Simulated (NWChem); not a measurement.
```json
[
 {"": "A", "SMILES": "FCCl", "formula": "CH2ClF", "geometry optimised at": "PBE0/def2-SVP"},
 {"": "B", "SMILES": "[InH]", "formula": "InH, singlet", "geometry optimised at": "PBE0/def2-SVP"},
 {"": "C", "SMILES": "FCBr", "formula": "CH2BrF", "geometry optimised at": "PBE0/def2-SVP"},
 {"": "D", "SMILES": "O[SiH]", "formula": "SiH2O, singlet", "geometry optimised at": "PBE0/def2-SVP"}
]
```

Question: Rank by lowest singlet excitation energy, lowest first, as NWChem gives it at B3LYP/def2-SVPD, TDA; def2 core potentials past Kr.

Answer: B (2.80 eV), D (3.40 eV), C (6.10 eV), A (7.37 eV)
